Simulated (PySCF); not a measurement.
# Electronic absorption of (FGe)4CH26 adamantane

Compound: (FGe)4CH26 adamantane, C6H12F4Ge4.
Bonds: Ge1–F2, Ge1–C3, Ge1–C9, Ge1–C13, C3–Ge4, Ge4–F5, Ge4–C6, Ge4–C14, C6–Ge7, Ge7–F8, Ge7–C9, Ge7–C10, C10–Ge11, Ge11–F12, Ge11–C13, Ge11–C14. Hydrogens: H15, H16 on C3; H17, H18 on C6; H19, H20 on C9; H21, H22 on C10; H23, H24 on C13; H25, H26 on C14.

Method used: PySCF 2.14.0, density-fitted response routines, TDDFT B3LYP/def2-SVPD, vertical, gas phase, core orbitals frozen in the response. One conformer (not necessarily the lowest) at the PBE0-D3(BJ)/def2-SVP geometry, without solvent, vibrations or thermal averaging. The B3LYP/def2-SVPD calculation is non-relativistic and has no spin–orbit coupling, an omission that weighs most on germanium.

```csv
state,E (eV),E (hartree),f,|μ| (D),symmetry,"main configurations (H = HOMO, L = LUMO)"
S1,6.14,0.2258,0.0000,0.00,–,H-2/H-1/H→L (99%)
S2,6.15,0.2259,0.0000,0.01,–,H-2/H-1/H→L (99%)
S3,6.15,0.2259,0.0000,0.01,–,H-2/H-1/H→L (99%)
S4,6.90,0.2535,0.047,1.34,T2,H-3→L (97%)
S5,6.90,0.2535,0.047,1.34,T2,H-4→L (97%)
S6,6.90,0.2536,0.047,1.34,T2,H-5→L (96%)
S7,7.05,0.2592,0.0000,0.04,–,H-6→L (98%)
S8,7.06,0.2595,0.0000,0.03,–,H-7→L (98%)
S9,7.34,0.2697,0.0000,0.00,–,H-2/H-1/H→L+1 (≥97%)
S10,7.34,0.2698,0.0000,0.00,–,H-2/H-1/H→L+1 (97%)
S11,7.34,0.2699,0.0000,0.00,–,H-2/H-1/H→L+1 (97%)
S12,7.99,0.2937,0.126,2.04,T2,"H-3→L+1 (68%), H-2/H-1/H→L+2 (≥9%)"
S13,7.99,0.2937,0.126,2.04,T2,"H-4→L+1 (70%), H-2/H-1/H→L+3 (≥8%)"
S14,7.99,0.2938,0.126,2.04,T2,"H-5→L+1 (74%), H-2/H-1/H→L+2 (≥8%)"
```

Triplets, Tamm–Dancoff:

```json
{"state": "T1", "E (eV)": "5.94", "λ (nm)": "208.9", "main configurations (H = HOMO, L = LUMO)": "H-2/H-1/H→L (≥96%)"}
{"state": "T2", "E (eV)": "5.94", "λ (nm)": "208.8", "main configurations (H = HOMO, L = LUMO)": "H-2/H-1/H→L (≥96%)"}
{"state": "T3", "E (eV)": "5.94", "λ (nm)": "208.7", "main configurations (H = HOMO, L = LUMO)": "H-2/H-1/H→L (≥96%)"}
```

The lowest singlet level (S1/S2/S3) lies at 6.14 eV (202 nm, ultraviolet) and is dark (f under 0.0005). The strongest level in the table is S12/S13/S14 at 7.99 eV (155 nm, f = 0.379 summed). It is the last of those listed, so stronger ones may follow. S1/S2/S3, S4/S5/S6, S7/S8, S9/S10/S11 and S12/S13/S14 lie within about 0.01 eV of each other in each set; the point group Td has degenerate representations, and within a degenerate level the listed configurations can mix freely. Löwdin shares by element: HOMO (one of a set within 0.03 eV) carbon 33% or more, germanium 17% or more (atoms not listed hold the other 50%); LUMO germanium 43% (atoms not listed hold the other 57%). Of the 14 states listed, 6 reach f = 0.01 and 8 stay under 0.0005. The listed states span 1.85 eV, and the widest gap between neighbours is 0.75 eV (S3 to S4). Orbital energies (eV): HOMO-3 -9.22, HOMO-2 -8.56, HOMO-1 -8.56, HOMO -8.56, LUMO -1.49, LUMO+1 -0.45, LUMO+2 0.28. Symmetry labels in Td follow from the direction of the transition dipole and are given only for states with f of 0.002 or more. Orbitals of the list HOMO-3 to LUMO+2 that lie within 0.01 eV of each other are written together with a slash and their weights summed (≥ marks a lower bound); for degenerate orbitals outside that list single weights are arbitrary. Only the lowest 15 singlets were computed, as vertical energies without vibronic structure. The highest level found (8.06 eV, f 0.0000 so far) is left out, since the window may have cut off a degenerate partner.

The TDDFT B3LYP/def2-SVPD run behind this (26 atoms in its input) took 6.6 min of wall time on 2 threads of Intel Xeon Platinum 8259CL, with a peak memory of 4.3 GiB. The host was shared with other jobs, which can slow a run.
